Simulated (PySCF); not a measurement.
Molecule: `C=C(C)CC[SeH]`, C5H10Se.

Structure with atom numbers: `[CH2:1]=[C:2]([CH3:3])[CH2:4][CH2:5][SeH:6]`. Each H is labelled by its parent atom. Ha(C1) is cis to C3; Hb(C1) is trans to C3.

Geometry PBE0-D3(BJ)/def2-SVP throughout; GIAO in PySCF, gas phase, one conformer, non-relativistic; equivalent atoms averaged; functional PBE0.

(1) How do the absolute shieldings σ depend on the basis set? (a selection of nuclei; ppm; last column core-seconds on shared hosts with different chips, so compare them loosely)

(2) Which nucleus among those listed moves most, in ppm?

(3) Taking the largest basis, def2-TZVP (263 functions), as the yardstick, rank the others by their worst heavy-atom deviation.

Results:

(1) 
```tsv
basis set	functions	C2	C1	C4	C5	C3	Se6	Hb(C1)	H(C4)	H(C5)	core-s
STO-3G	53	119.6	128.8	198.5	210.2	210.3	2477.7	27.63	30.94	31.61	5.6
pcSseg-0	90	40.7	64.2	144.5	168.8	167.8	1807.0	27.57	30.80	30.96	7.4
6-31G	92	58.8	85.3	152.7	174.3	176.5	1940.4	27.38	30.29	30.37	11
6-31G*	122	56.5	82.1	148.5	167.9	172.3	1884.2	27.08	29.63	29.69	16
cc-pVDZ	147	50.2	82.1	148.3	168.3	174.2	1892.8	26.37	29.17	29.20	22
def2-SVP	152	49.5	79.5	147.7	167.8	172.3	1852.9	26.52	29.27	29.32	20
pcSseg-1	176	30.7	64.1	135.1	156.9	161.2	1765.2	26.21	29.11	29.09	29
aug-cc-pVDZ	241	46.3	82.6	146.6	166.8	173.4	1913.0	26.30	29.01	29.06	32
def2-TZVP	263	31.0	68.5	136.3	158.0	163.6	1833.0	26.50	29.12	29.22	52
```

(2) Se6 (selenium bonded to C, H): from 1765.2 ppm with pcSseg-1 to 2477.7 ppm with STO-3G. The smallest spread is 1.42 ppm, at Hb(C1). Proton shifts span only some 12 ppm, so a few tenths of a ppm matter as much there as several ppm in carbon.

(3) def2-SVP 19.9 ppm (152 functions), pcSseg-0 26.0 ppm (90 functions), 6-31G* 51.3 ppm (122 functions), cc-pVDZ 59.9 ppm (147 functions), pcSseg-1 67.8 ppm (176 functions), aug-cc-pVDZ 80.0 ppm (241 functions), 6-31G 107.4 ppm (92 functions), STO-3G 644.7 ppm (53 functions).

Relativistic effects, spin–orbit coupling among them, are left out; they matter for Se and for the light atoms bonded to it.

A small basis that lands close on one nucleus may do so by chance; judge by the trend and by all nuclei.
